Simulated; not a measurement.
Values are calculated unless marked as measured or tabulated.
Cm50+, 46 electrons, occupied as [Kr] 4d10.

Level of theory: scalar-relativistic Kohn-Sham, PBE, spin-unpolarised, spherical densities, point nucleus (a radial shooting solver on a logarithmic mesh with Libxc functionals).

Energy parts (Ry):
| part | energy |
|---|---|
| total | -59037.9471 |
| kinetic | 71593.4035 |
| electron-nucleus | -142409.0638 |
| Hartree | 12595.5864 |
| exchange-correlation | -817.8733 |

Orbitals (lengths in bohr, moments of r in powers of bohr; <r^-3> diverges for s and p1/2; r(90%) holds 90 % of the orbital's charge):
orbital  occ.  eigenvalue (Ry)  <r^-3>  r(90%)  <1/r>      <r>
1s          2        -9658.387       -  0.0238  133.4  0.01277
2s          2        -1980.384       -  0.0840  31.42  0.05363
2p          6        -1649.933   57110  0.0830  25.51  0.05065
3s          2        -637.3324       -   0.202  11.61   0.1376
3p          6        -546.1166   14360   0.213  9.971   0.1426
3d         10        -473.8614    1528   0.200  9.192   0.1297
4s          2        -279.3408       -   0.400  5.427   0.2817
4p          6        -246.9488    4613   0.427  4.803   0.2989
4d         10        -218.4755   480.7   0.436  4.440   0.2991

The highest occupied level is 4d at -2972.5 eV. For comparison, the ionisation energy in NIST's Atomic Spectra Database is 2976 eV (theoretical). In exact Kohn-Sham theory the highest level is minus the ionisation energy, but local and semilocal functionals leave it too shallow, through self-interaction and a potential that decays too fast; potentials with the right tail come closer. Summed over all electrons, <r^2> = 2.216 bohr^2, which gives a Langevin (diamagnetic) susceptibility term of -1.76 x 10^-6 cm^3/mol.

Beside tabulated values, note that scalar-relativistic runs lack spin-orbit coupling.

Run time: the calculation behind this took 0.15 s (wall time) on one thread (processor not recorded).
